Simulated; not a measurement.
Ionisation ladder of technetium, from Tc XXII to Tc XXV. Each ion is in the ground configuration listed by NIST, and IE = E(next ion) - E(this ion). All-electron calculation, Dirac Kohn-Sham, PBEsol, spin-unpolarised, spherical densities, finite nucleus; open shells fill j = l - 1/2 first; Fermi nuclear charge, rms radius 4.4112 fm. Program: a radial shooting solver on a logarithmic mesh with Libxc functionals.

[
 {"species": "Tc XXII", "configuration": "[Ar] 3d4", "E (hartree)": "-4038.07549", "IE, Delta-SCF (eV)": "966.53", "-e(HOMO) (eV)": "934.41", "HOMO": "3d3/2", "<r> HOMO (bohr)": "0.347", "IE, NIST (eV)": "968", "kind": "theory", "error (eV)": "-1.5"},
 {"species": "Tc XXIII", "configuration": "[Ar] 3d3", "E (hartree)": "-4002.55625", "IE, Delta-SCF (eV)": "1031.8", "-e(HOMO) (eV)": "998.89", "HOMO": "3d3/2", "<r> HOMO (bohr)": "0.342", "IE, NIST (eV)": "1032", "kind": "theory", "error (eV)": "-0.2"},
 {"species": "Tc XXIV", "configuration": "[Ar] 3d2", "E (hartree)": "-3964.63982", "IE, Delta-SCF (eV)": "1098.5", "-e(HOMO) (eV)": "1064.9", "HOMO": "3d3/2", "<r> HOMO (bohr)": "0.337", "IE, NIST (eV)": "1102", "kind": "theory", "error (eV)": "-3.5"},
 {"species": "Tc XXV", "configuration": "[Ar] 3d1", "E (hartree)": "-3924.27177", "IE, Delta-SCF (eV)": "1166.6", "-e(HOMO) (eV)": "1132.3", "HOMO": "3d3/2", "<r> HOMO (bohr)": "0.331", "IE, NIST (eV)": "1166", "kind": "theory", "error (eV)": "+0.6"}
]

Reference values: NIST Atomic Spectra Database (exp. = measured, semi-emp. = semi-empirical, theory = theoretical value adopted there). The ionisation energy per charge of the ion left behind rises most, in proportion, at Tc XXIII ([Ar] 3d3), from 43.933 to 44.859 eV. Spin polarisation and multiplet splitting are left out, so open shells lie too high by an amount that depends on their filling.

Beside tabulated values, note that spin-unpolarised runs miss the spin-polarisation part of the exchange energy of open shells.

Timing: 5 timed runs behind this took 0.08 to 5.1 s of wall time each (median 0.1 s), on one thread (processor not recorded).
